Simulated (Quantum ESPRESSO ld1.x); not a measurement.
The numbers below are computed, except where a source is named.
Problem. Species: U+. Configuration: [Rn] 5f3 7s2. Level of theory: Dirac Kohn-Sham, BLYP, spin-unpolarised, spherical densities, point nucleus; open shells are shared between the two j in proportion to 2j + 1 (ld1.x of Quantum ESPRESSO 7.5).

Spin-orbit splittings of the eigenvalues, e(l+1/2) - e(l-1/2), with zeta = 2 splitting/(2l+1) and mean radii in bohr:

| shell | occ. | splitting (eV) | zeta (eV) | <r> j=l-1/2 | <r> j=l+1/2 |
|---|---|---|---|---|---|
| 2p | 6 | 3831 | 2554 | 0.04576 | 0.05599 |
| 3p | 6 | 882.7 | 588.5 | 0.1382 | 0.1566 |
| 3d | 10 | 179.0 | 71.59 | 0.1351 | 0.1405 |
| 4p | 6 | 230.1 | 153.4 | 0.3183 | 0.3549 |
| 4d | 10 | 42.29 | 16.92 | 0.3517 | 0.3626 |
| 4f | 14 | 11.01 | 3.147 | 0.3521 | 0.3575 |
| 5p | 6 | ? | ? | 0.6948 | 0.7741 |
| 5d | 10 | 8.062 | 3.225 | 0.8684 | 0.8966 |
| 5f | 3 | 0.8452 | 0.2415 | 1.446 | 1.491 |
| 6p | 6 | 8.985 | 5.990 | 1.645 | 1.879 |

Estimate the 5p splitting.

Solution. 54.47 eV (zeta = 36.31 eV).

Time and hardware: the calculation behind this took 1.6 s of wall time on one thread (processor not recorded).
